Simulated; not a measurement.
Computed with an electronic-structure code on PBE0-D4/def2-TZVP structures; ΔE is electronic, products minus reactants. CBS: MP2 limit from def2 TZ/QZ plus the TZ coupled-cluster correction, frozen cores. This one scheme is used for every species. Functionals use def2-TZVPP. B3LYP here is the variant with VWN-RPA as its local correlation; programs differ in this. Elements past krypton have def2 core potentials. For Sb outer-core shells are correlated without core-valence functions, which leaves a few kJ/mol of doubt a bond. One conformer a species, not always the lowest.

Reaction (ligand exchange at a B–C bond): `CB[CH2][SbH2]` + H–F → `CBF` + `[CH3][SbH2]`

CCSD(T)/CBS gives -1.09 eV.

(1) Another level gave -1.38 eV. Which?
A. HF/def2-TZVPP
B. PBE0-D4/def2-TZVPP
C. r2SCAN-D4/def2-TZVPP
D. B3LYP/def2-TZVPP

Largest T1 diagnostic among the species: 0.013.

## Answers

(1) D. B3LYP -1.38, PBE0-D4 -1.12, HF/def2-TZVPP -1.56, r2SCAN-D4 -1.21 eV.

In def2-TZVPP, CCSD(T) changes the Hartree–Fock value by +0.41 eV (the triples alone add +0.06 eV) and MP2 changes it by +0.49 eV. The D4 term adds +0.15 eV with B3LYP and +0.08 eV with PBE0; it sums over pairs of atoms, weighted by their polarisabilities, and B3LYP, whose exchange is more repulsive, gets the larger term.

CCSD(T)/CBS has its own doubt, a few kJ/mol and more with outer-core shells, so smaller differences from it don't rank the levels.

Wall times of runs on species here (2 to 12 atoms): PBE0-D4/def2-TZVPP single point (4 runs), 0.15 to 3.1 s each on 2 to 4 threads; PBE0-D4/def2-TZVP vibrational analysis (3 runs), 1.2 to 48 s each on 2 threads. They ran on AMD EPYC 7R13 or Intel Xeon Platinum 8488C (where recorded). Some hosts were shared, and the program was a development build.
